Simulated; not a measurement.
CH₈OSSi₂, SMILES `C[SiH](S)O[SiH3]`. The species carries charge 0 and has multiplicity 1. The geometry is a stationary point of PBE0-D4/def2-TZVP. It is one conformer, not always the lowest.

```xyz
13

C     1.423    0.491   -1.454
Si    0.464    0.852    0.091
S     1.552   -0.047    1.701
O    -1.051    0.241   -0.008
Si   -1.893   -1.104    0.408
H     0.887    0.874   -2.326
H     2.407    0.964   -1.418
H     1.562   -0.585   -1.584
H     0.316    2.304    0.343
H     0.812    0.529    2.664
H    -1.210   -2.327   -0.089
H    -2.034   -1.192    1.884
H    -3.235   -1.000   -0.213
```

(1) What is the dipole moment at PBE/def2-TZVPP? (An estimate is asked.)

(2) And with r2SCAN, B3LYP, ωB97M-V? (Best estimate.)

(3) Give the Mulliken charges with PBE, B3LYP, ωB97M-V in def2-TZVPP. (Best estimate.)

Answers

(1) The calculation gave: 0.65 D, with components (-0.04, 0.30, -0.57) D in this frame, pointing from negative to positive charge.

(2) Computed: r2SCAN 0.68 D, B3LYP 0.63 D, ωB97M-V 0.64 D.

(3) The program gave:
```json
{"atom": "C1", "PBE": "-0.38", "B3LYP": "-0.39", "ωB97M-V": "-0.45"}
{"atom": "Si2", "PBE": "0.44", "B3LYP": "0.54", "ωB97M-V": "0.46"}
{"atom": "S3", "PBE": "-0.28", "B3LYP": "-0.29", "ωB97M-V": "-0.27"}
{"atom": "O4", "PBE": "-0.32", "B3LYP": "-0.41", "ωB97M-V": "-0.41"}
{"atom": "Si5", "PBE": "0.34", "B3LYP": "0.41", "ωB97M-V": "0.30"}
{"atom": "H6", "PBE": "0.11", "B3LYP": "0.11", "ωB97M-V": "0.12"}
{"atom": "H7", "PBE": "0.11", "B3LYP": "0.11", "ωB97M-V": "0.13"}
{"atom": "H8", "PBE": "0.11", "B3LYP": "0.11", "ωB97M-V": "0.12"}
{"atom": "H9", "PBE": "-0.07", "B3LYP": "-0.08", "ωB97M-V": "-0.03"}
{"atom": "H10", "PBE": "0.12", "B3LYP": "0.11", "ωB97M-V": "0.12"}
{"atom": "H11", "PBE": "-0.06", "B3LYP": "-0.07", "ωB97M-V": "-0.03"}
{"atom": "H12", "PBE": "-0.06", "B3LYP": "-0.07", "ωB97M-V": "-0.04"}
{"atom": "H13", "PBE": "-0.06", "B3LYP": "-0.07", "ωB97M-V": "-0.03"}
```

B3LYP here is the variant with VWN-RPA as its local correlation; programs differ in this.

Wall-clock times of runs on this molecule (13 atoms): PBE0-D4/def2-TZVPP single point, 6.5 s; wB97M-V/def2-TZVPP single point, 23 s; PBE0-D4/def2-TZVP relaxation, 6.5 min. They ran on 4 threads of Arm Neoverse V1. The hosts were shared, and the program was a development build.
